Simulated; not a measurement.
Reactions of CH7BClNSi (`[SiH3]NCBCl`).

Computed with an electronic-structure code on PBE0-D4/def2-TZVP structures; ΔE is electronic, products minus reactants. CCSD(T)/CBS adds triple-zeta CCSD(T) − MP2 to the extrapolated MP2 energy (def2 sets, frozen cores). This one scheme is used for every species. DFT in def2-TZVPP. For Br, Ga, Se outer-core shells are correlated without core-valence functions, which leaves a few kJ/mol of doubt a bond. Scalar relativity is left out up to krypton. Each species was taken in one conformer, which may not be the lowest. Close contacts that the SMILES don't draw, and that count in the energies: B···O 1.72 Å in `BOC(B)O`; O···B 1.70 Å in `BC(O)OBCl`; B···O 1.69 Å in `OCBBCl`.

| reaction | B2PLYP (kcal/mol) | MP2/CBS(def2) (kcal/mol) | PBE0-D4 (kcal/mol) | HF/CBS(def2) (kcal/mol) | CCSD(T)/CBS(def2) (kcal/mol) |
| --- | --- | --- | --- | --- | --- |
| `[SiH3]NCBCl` + `[OH][GaH2]` → `[SiH3][O][GaH2]` + `NCBCl` | -16.0 | -15.2 | -14.6 | -19.5 | -15.3 |
| `[SiH3]NCBCl` + `[OH][Ga]([Br])[Br]` → `[SiH3][O][Ga]([Br])[Br]` + `NCBCl` | -15.1 | -14.8 | -13.8 | -18.4 | -14.9 |
| `[SiH3]NCBCl` + `C=CO[SiH2][SiH3]` → `[SiH3][SiH2]OBCl` + `C=CCN[SiH3]` | -43.5 | -45.0 | -41.5 | -45.1 | -44.0 |
| `[SiH3]NCBCl` + `OBS` → `SBBCl` + `OCN[SiH3]` | 44.6 | 47.0 | 43.4 | 44.4 | 44.7 |
| `[SiH3]NCBCl` + `O[SiH2][SiH3]` → `[SiH3][SiH2]OBCl` + `CN[SiH3]` | -35.3 | -34.1 | -33.3 | -37.7 | -34.0 |
| `[SiH3]NCBCl` + `NB[SeH]` → `NB[Se][SiH3]` + `NCBCl` | -4.6 | -6.3 | -7.0 | -2.4 | -5.7 |
| `[SiH3]NCBCl` + `BOC(B)O` → `BC(O)OBCl` + `BCN[SiH3]` | -2.3 | -1.9 | -2.6 | -2.4 | -1.8 |
| `[SiH3]NCBCl` + `OBCO` → `OCBBCl` + `OCN[SiH3]` | 52.6 | 53.4 | 50.2 | 58.4 | 52.3 |
| `[SiH3]NCBCl` + `[SiH3]S` → `S[SiH2]BCl` + `CN[SiH3]` | 4.4 | 5.0 | 3.4 | 5.6 | 4.2 |
| `[SiH3]NCBCl` + `O[Si]O` → `O[Si]O[SiH3]` + `NCBCl` | -15.3 | -14.3 | -13.7 | -17.8 | -14.4 |

Largest T1 diagnostic: 0.015, for `[OH][GaH2]`.

Wall times of runs on species here (5 to 14 atoms): PBE0-D4/def2-TZVPP single point (25 runs), 0.6 to 12 s each on 2 to 4 threads; PBE0-D4/def2-TZVP vibrational analysis (21 runs), 16 s to 4.2 min each on 2 to 4 threads, plus one NVIDIA H100 GPU for one of the runs. They ran on various AMD EPYC, Arm Neoverse and Intel Xeon processors (where recorded). Some hosts and some GPUs were shared, and the program was a development build.
